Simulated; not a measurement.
Species: Fr XXIX. Configuration: [Kr] 4d10 4f13 (the NIST ground configuration). Calculated with a radial shooting solver on a logarithmic mesh with Libxc functionals: scalar-relativistic Kohn-Sham, r2SCAN, spin-polarised, spherical densities, finite nucleus; open shells are filled with parallel spins first (spin-orbit coupling, left out, can overturn this in heavy ions); meta-GGA in the generalised Kohn-Sham scheme; Fermi nuclear charge, rms radius 5.6951 fm.

Normalised radial functions P(r) = r R(r), r in bohr:

r          4s down   4f up  4f down
0.0006522   0.1854  0.0000   0.0000
0.0007413   0.2029  0.0000   0.0000
0.0008358   0.2205  0.0000   0.0000
0.0009424   0.2394  0.0000   0.0000
0.001063    0.2594  0.0000   0.0000
0.001208    0.2820  0.0000   0.0000
0.001362    0.3044  0.0000   0.0000
0.001535    0.3278  0.0000   0.0000
0.001731    0.3520  0.0000   0.0000
0.001967    0.3786  0.0000   0.0000
0.002218    0.4040  0.0000   0.0000
0.002501    0.4293  0.0000   0.0000
0.00282     0.4541  0.0000   0.0000
0.003205    0.4793  0.0000   0.0000
0.003613    0.5010  0.0000   0.0000
0.004074    0.5197  0.0000   0.0000
0.004593    0.5346  0.0000   0.0000
0.005221    0.5445  0.0000   0.0000
0.005886    0.5468  0.0000   0.0000
0.006637    0.5405  0.0001   0.0001
0.007483    0.5238  0.0001   0.0001
0.008505    0.4924  0.0002   0.0002
0.009589    0.4483  0.0002   0.0002
0.01081     0.3881  0.0004   0.0004
0.01219     0.3105  0.0006   0.0006
0.01385     0.2078  0.0009   0.0009
0.01562     0.0930  0.0014   0.0014
0.01761    -0.0381  0.0021   0.0021
0.01986    -0.1821  0.0033   0.0033
0.02257    -0.3436  0.0051   0.0051
0.02545    -0.4938  0.0077   0.0077
0.02869    -0.6319  0.0115   0.0115
0.03235    -0.7447  0.0171   0.0171
0.03677    -0.8201  0.0259   0.0259
0.04146    -0.8324  0.0379   0.0379
0.04674    -0.7741  0.0549   0.0549
0.0527     -0.6357  0.0787   0.0787
0.0599     -0.3980  0.1140   0.1140
0.06753    -0.1008  0.1592   0.1591
0.07614     0.2449  0.2189   0.2188
0.08585     0.6013  0.2963   0.2962
0.09758     0.9370  0.4014   0.4011
0.11        1.1504  0.5227   0.5224
0.124       1.2119  0.6662   0.6658
0.1399      1.0842  0.8297   0.8292
0.159       0.7298  1.0199   1.0192
0.1792      0.2225  1.2036   1.2026
0.2021     -0.3880  1.3799   1.3787
0.2278     -1.0096  1.5338   1.5323
0.259      -1.5718  1.6558   1.6542
0.292      -1.9149  1.7144   1.7129
0.3292     -2.0336  1.7076   1.7065
0.3712     -1.9320  1.6316   1.6310
0.4218     -1.6374  1.4796   1.4797
0.4756     -1.2683  1.2843   1.2850
0.5363     -0.8897  1.0564   1.0577
0.6046     -0.5620  0.8181   0.8197
0.6872     -0.3038  0.5776   0.5794
0.7748     -0.1500  0.3843   0.3860
0.8736     -0.0645  0.2337   0.2351
0.985      -0.0238  0.1283   0.1292
1.119      -0.0068  0.0594   0.0599
1.262      -0.0017  0.0252   0.0254

4s down: eigenvalue -1875.3 eV, 3 radial nodes at r = 0.0170, 0.0700, 0.188 bohr, <r> = 0.346 bohr, 90 % of the charge inside 0.494 bohr. 4f up: eigenvalue -995.02 eV, 0 radial nodes, <r> = 0.373 bohr, 90 % of the charge inside 0.571 bohr. 4f down: eigenvalue -992.73 eV, 0 radial nodes, <r> = 0.373 bohr, 90 % of the charge inside 0.572 bohr.

The run behind this needed 0.21 s on one thread (processor not recorded).
